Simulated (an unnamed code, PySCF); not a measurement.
Energy difference 2 R1 → P1, each structure at its B3LYP-D3(BJ)/def2-TZVP stationary point, reached from a drawn start (curvature not checked).
R1, H2 (SMILES [H][H]) (charge 0, multiplicity 1):
| atom | x (Å) | y (Å) | z (Å) |
|---|---|---|---|
| H | 0.0000 | 0.0000 | 0.3720 |
| H | 0.0000 | 0.0000 | -0.3720 |
P1, H4 (SMILES [H][H].[H][H]) (charge 0, multiplicity 1, Z-matrix in Å and degrees):
```
H
H 1 0.7440
H 1 3.0600 2 173.02
H 3 0.7440 1 83.02 2 180.00
```

```tsv
level	reaction energy (kJ/mol)	minus CCSD(T)/CBS(aug-cc-pVTZ, aug-cc-pVQZ)
HF/aug-cc-pVDZ	0.2	0.6
HF/aug-cc-pVQZ	0.2	0.6
PBE/def2-TZVPPD	-0.6	-0.2
PBE-D3(BJ)/def2-TZVPPD	-1.0	-0.6
BLYP-D3(BJ)/def2-TZVPPD	0.0	0.4
BLYP-D4/def2-TZVPPD	0.0	0.5
B3LYP-D4/def2-TZVPPD	-0.2	0.2
PBE0/def2-TZVPPD	-0.4	0.0
PBE0-D3(BJ)/def2-TZVPPD	-0.8	-0.3
PBE0-D4/def2-TZVPPD	-0.7	-0.3
CAM-B3LYP-D4/def2-TZVPPD	-0.4	0.0
wB97M-V/def2-TZVPPD	-0.3	0.1
B2PLYP-D3(BJ)/def2-TZVPPD	-0.2	0.2
B2PLYP-D4/def2-TZVPPD	-0.2	0.2
MP2/aug-cc-pVDZ	-0.6	-0.1
SCS-MP2/aug-cc-pVTZ	-0.3	0.1
CCSD/aug-cc-pVTZ	-0.4	0.0
CCSD(T)/aug-cc-pVTZ	-0.5	0.0
CCSD(T)/aug-cc-pVQZ	-0.4	0.0
CCSD(T)/CBS(aug-cc-pVTZ, aug-cc-pVQZ)	-0.4	0.0
```

 The comparison column counts from a level with limits of its own.

P less R. No zero-point or thermal terms. One arrangement of each flexible species, with no search for the lowest. No counterpoise correction.

CBS(a, b) extrapolates the correlation energy as X⁻³ and adds the Hartree–Fock energy of set b.

Codes used: unnamed code (Gaussian orbitals); PySCF for the D3/D4 terms. All values are computed, each at the level named.

The unnamed code is a program for electronic structure.
